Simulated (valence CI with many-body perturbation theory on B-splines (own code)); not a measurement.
## E1 transitions of Md86+

Computed by configuration interaction combined with many-body perturbation theory (CI+MBPT): five valence electrons over a frozen Dirac-Fock core [Ne], radial functions for each j: 11 s, 11 p, 10 d, 8 f, 5 g, 2 h, with the one-electron correlation potential Σ1 (screened to all orders), the two-electron term Σ2, the three-electron term Σ3, Breit, model QED; selected single and double excitations, second order for the rest, scaled by the run's own slope (own B-spline code, finite nucleus).

No measured spectrum was set against this ion. As an estimate, large intervals hold to a few tenths of a per cent, small ones and those within an open d or f shell to about a per cent. Among the levels kept, up to 3500 cm⁻¹ of a level comes from second order outside the variational space, and about a tenth of that is noise between levels of different J, which matters for small intervals.

Lines 1 to 50 of 596 in falling wavelength, among levels below 4571.4 eV, chosen from the strongest by gf and those to the six lowest levels. Wavelengths and rates use the calculated energies. Electric multipoles are in the length gauge, E1 and E2 with the static RPA response of the core. Weak lines are less certain than strong ones. Lines between different terms over intervals too small for the method are left out, as are lines whose strength nearly cancels. The highest levels of a list are the least certain.

Levels are named by their leading jj configuration (3d3/2^4 stands for four electrons in 3d with j = 3/2), which in mixed levels can hold well under half, so a name can repeat and another be missing. Letters in brackets count levels of one name in rising energy.

| λ vac (nm) | Upper | Lower | A (s⁻¹) | S (a.u.) with core polarisation | S without |
| --- | --- | --- | --- | --- | --- |
| 5.664 | (3s 3p1/2 3p3/2 3d3/2^2) J=9/2 | (3s^2 3p3/2 3d3/2^2) J=7/2 | 1.37e+10 | 1.23e-02 | 1.25e-02 |
| 5.124 | (3s 3p1/2^2 3d3/2 3d5/2) J=9/2 | (3s^2 3p1/2 3d3/2 3d5/2) J=7/2 [b] | 2.49e+10 | 1.65e-02 | 1.67e-02 |
| 5.000 | (3s 3p1/2^2 3p3/2 3d3/2) J=7/2 | (3s^2 3p1/2 3p3/2 3d3/2) J=5/2 [b] | 2.07e+10 | 1.02e-02 | 1.03e-02 |
| 4.811 | (3s 3p1/2 3p3/2^2 3d3/2) J=9/2 | (3s^2 3p3/2^2 3d3/2) J=7/2 | 3.06e+10 | 1.68e-02 | 1.70e-02 |
| 4.667 | (3s 3p1/2 3p3/2 3d3/2^2) J=7/2 [b] | (3s^2 3p3/2 3d3/2^2) J=7/2 | 3.12e+10 | 1.25e-02 | 1.27e-02 |
| 4.468 | (3s 3p1/2^2 3p3/2 3d5/2) J=9/2 | (3s^2 3p1/2 3p3/2 3d5/2) J=9/2 | 2.84e+10 | 1.25e-02 | 1.27e-02 |
| 4.424 | (3s 3p1/2^2 3p3/2^2) J=5/2 | (3s^2 3p1/2 3p3/2^2) J=5/2 | 2.39e+10 | 6.13e-03 | 6.21e-03 |
| 4.404 | (3s 3p1/2 3p3/2^2 3d5/2) J=11/2 | (3s^2 3p3/2^2 3d5/2) J=9/2 | 5.01e+10 | 2.54e-02 | 2.57e-02 |
| 4.372 | (3s 3p1/2^2 3p3/2 3d5/2) J=7/2 [a] | (3s^2 3p1/2 3p3/2 3d5/2) J=5/2 [b] | 2.84e+10 | 9.37e-03 | 9.49e-03 |
| 4.340 | (3s 3p1/2 3p3/2^2 3d5/2) J=9/2 [b] | (3s^2 3p3/2^2 3d5/2) J=7/2 | 5.01e+10 | 2.02e-02 | 2.04e-02 |
| 4.323 | (3s^2 3p1/2 3p3/2 3d3/2) J=3/2 [a] | (3s^2 3p1/2 3p3/2^2) J=1/2 | 3.73e+08 | 5.95e-05 | 6.01e-05 |
| 4.305 | (3s 3p1/2 3p3/2^2 3d5/2) J=7/2 [e] | (3s^2 3p3/2^2 3d5/2) J=5/2 [b] | 5.09e+10 | 1.60e-02 | 1.62e-02 |
| 4.287 | (3s 3p1/2^2 3d5/2^2) J=9/2 | (3s^2 3p1/2 3d5/2^2) J=9/2 | 4.28e+10 | 1.66e-02 | 1.68e-02 |
| 4.265 | (3s 3p1/2 3p3/2^3) J=5/2 | (3s^2 3p3/2^3) J=3/2 | 4.77e+10 | 1.10e-02 | 1.11e-02 |
| 4.224 | (3p1/2^2 3p3/2^2 3d3/2) J=7/2 | (3s 3p1/2 3p3/2^2 3d3/2) J=7/2 [c] | 3.92e+10 | 1.17e-02 | 1.18e-02 |
| 4.204 | (3s 3p1/2^2 3p3/2 3d5/2) J=9/2 | (3s^2 3p1/2 3p3/2 3d5/2) J=7/2 [a] | 6.20e+10 | 2.28e-02 | 2.30e-02 |
| 4.203 | (3s 3p1/2^2 3d5/2^2) J=9/2 | (3s^2 3p1/2 3d5/2^2) J=7/2 | 8.05e+10 | 2.95e-02 | 2.99e-02 |
| 4.193 | (3s 3p1/2^2 3p3/2^2) J=5/2 | (3s^2 3p1/2 3p3/2^2) J=3/2 | 4.32e+10 | 9.44e-03 | 9.56e-03 |
| 4.187 | (3s 3p1/2^2 3p3/2 3d5/2) J=5/2 | (3s^2 3p1/2 3p3/2 3d5/2) J=5/2 [a] | 4.08e+10 | 8.86e-03 | 8.97e-03 |
| 4.168 | (3s 3p1/2^2 3d5/2^2) J=5/2 | (3s^2 3p1/2 3d5/2^2) J=5/2 | 5.76e+10 | 1.24e-02 | 1.25e-02 |
| 4.167 | (3s 3p1/2^2 3p3/2 3d3/2) J=5/2 [a] | (3s^2 3p1/2 3p3/2 3d3/2) J=5/2 [a] | 3.98e+10 | 8.52e-03 | 8.63e-03 |
| 4.159 | (3s 3p1/2^2 3p3/2 3d3/2) J=7/2 | (3s^2 3p1/2 3p3/2 3d3/2) J=7/2 | 4.13e+10 | 1.17e-02 | 1.19e-02 |
| 4.153 | (3s 3p1/2^2 3p3/2^2) J=1/2 | (3s^2 3p1/2 3p3/2^2) J=1/2 | 4.66e+10 | 3.29e-03 | 3.34e-03 |
| 4.135 | (3s 3p1/2 3p3/2^2 3d3/2) J=5/2 [c] | (3s^2 3p3/2^2 3d3/2) J=5/2 | 3.63e+10 | 7.59e-03 | 7.68e-03 |
| 4.125 | (3s 3p1/2^2 3d3/2 3d5/2) J=7/2 [a] | (3s^2 3p1/2 3d3/2 3d5/2) J=7/2 [a] | 5.37e+10 | 1.49e-02 | 1.51e-02 |
| 4.123 | (3s 3p1/2^2 3d5/2^2) J=5/2 | (3s^2 3p1/2 3d5/2^2) J=3/2 | 6.93e+10 | 1.44e-02 | 1.46e-02 |
| 4.115 | (3s 3p1/2^2 3p3/2 3d5/2) J=5/2 | (3s^2 3p1/2 3p3/2 3d5/2) J=3/2 [a] | 5.80e+10 | 1.20e-02 | 1.21e-02 |
| 4.098 | (3p1/2^2 3p3/2^2 3d3/2) J=5/2 | (3s 3p1/2 3p3/2^2 3d3/2) J=5/2 [c] | 3.88e+10 | 7.91e-03 | 8.01e-03 |
| 4.090 | (3s 3p1/2^2 3d3/2 3d5/2) J=7/2 [a] | (3s^2 3p1/2 3d3/2 3d5/2) J=5/2 [a] | 5.21e+10 | 1.41e-02 | 1.42e-02 |
| 4.053 | (3s 3p1/2^2 3d5/2^2) J=1/2 | (3s^2 3p1/2 3d5/2^2) J=1/2 | 1.32e+11 | 8.66e-03 | 8.76e-03 |
| 4.047 | (3s 3p1/2 3p3/2^2 3d5/2) J=7/2 [d] | (3s^2 3p3/2^2 3d5/2) J=5/2 [a] | 3.52e+10 | 9.22e-03 | 9.33e-03 |
| 4.043 | (3s 3p1/2 3p3/2^2 3d3/2) J=7/2 [c] | (3s^2 3p3/2^2 3d3/2) J=7/2 | 5.86e+10 | 1.53e-02 | 1.55e-02 |
| 4.041 | (3s^2 3p1/2 3p3/2 3d3/2) J=1/2 [a] | (3s^2 3p1/2 3p3/2^2) J=1/2 | 4.93e+10 | 3.21e-03 | 3.25e-03 |
| 4.038 | (3s 3p1/2^2 3p3/2 3d5/2) J=3/2 [b] | (3s^2 3p1/2 3p3/2 3d5/2) J=3/2 [b] | 6.41e+10 | 8.34e-03 | 8.43e-03 |
| 4.033 | (3s 3p1/2^2 3d3/2 3d5/2) J=9/2 | (3s^2 3p1/2 3d3/2 3d5/2) J=9/2 | 5.40e+10 | 1.75e-02 | 1.77e-02 |
| 4.007 | (3s^2 3p1/2 3p3/2 3d3/2) J=3/2 [b] | (3s^2 3p1/2 3p3/2^2) J=1/2 | 7.08e+09 | 8.99e-04 | 9.07e-04 |
| 3.992 | (3s^2 3p1/2 3p3/2 3d3/2) J=3/2 [a] | (3s^2 3p1/2 3p3/2^2) J=5/2 | 3.74e+10 | 4.70e-03 | 4.75e-03 |
| 3.963 | (3s 3p1/2^2 3p3/2 3d5/2) J=3/2 [a] | (3s^2 3p1/2 3p3/2 3d5/2) J=5/2 [a] | 7.40e+10 | 9.09e-03 | 9.20e-03 |
| 3.954 | (3s 3p1/2 3p3/2^2 3d5/2) J=5/2 [e] | (3s^2 3p3/2^2 3d5/2) J=5/2 [a] | 4.28e+10 | 7.83e-03 | 7.92e-03 |
| 3.953 | (3s 3p1/2^2 3d3/2^2) J=3/2 | (3s^2 3p1/2 3d3/2^2) J=5/2 | 1.06e+11 | 1.29e-02 | 1.30e-02 |
| 3.927 | (3s 3p1/2 3p3/2^2 3d5/2) J=5/2 [f] | (3s^2 3p3/2^2 3d5/2) J=5/2 [b] | 4.91e+10 | 8.80e-03 | 8.91e-03 |
| 3.921 | (3s 3p1/2^2 3d5/2^2) J=3/2 | (3s^2 3p1/2 3d5/2^2) J=5/2 | 1.06e+11 | 1.26e-02 | 1.28e-02 |
| 3.912 | (3s 3p1/2 3p3/2^2 3d5/2) J=7/2 [b] | (3s^2 3p3/2^2 3d5/2) J=7/2 | 4.62e+10 | 1.09e-02 | 1.11e-02 |
| 3.890 | (3s 3p1/2 3p3/2 3d3/2^2) J=9/2 | (3s 3p1/2 3p3/2^2 3d3/2) J=7/2 [b] | 2.71e+10 | 7.86e-03 | 7.95e-03 |
| 3.867 | (3s 3p1/2^2 3d3/2 3d5/2) J=7/2 [b] | (3s^2 3p1/2 3d3/2 3d5/2) J=9/2 | 9.63e+10 | 2.20e-02 | 2.22e-02 |
| 3.858 | (3s 3p1/2^2 3d5/2^2) J=7/2 | (3s^2 3p1/2 3d5/2^2) J=9/2 | 1.04e+11 | 2.35e-02 | 2.37e-02 |
| 3.843 | (3s^2 3p1/2 3p3/2 3d3/2) J=5/2 [a] | (3s^2 3p1/2 3p3/2^2) J=5/2 | 2.11e+10 | 3.54e-03 | 3.58e-03 |
| 3.833 | (3s^2 3p1/2 3d3/2^2) J=5/2 | (3s^2 3p1/2 3p3/2 3d3/2) J=7/2 | 8.27e+10 | 1.38e-02 | 1.40e-02 |
| 3.828 | (3s^2 3p1/2 3d3/2 3d5/2) J=5/2 [b] | (3s^2 3p1/2 3p3/2 3d5/2) J=7/2 [b] | 7.53e+10 | 1.25e-02 | 1.26e-02 |
| 3.807 | (3s 3p1/2 3p3/2^2 3d5/2) J=9/2 [c] | (3s^2 3p3/2^2 3d5/2) J=9/2 | 6.23e+10 | 1.70e-02 | 1.72e-02 |

Time and hardware: the calculation behind this needed 2.5 min on one thread of Arm Neoverse V1. The host was shared with other jobs.
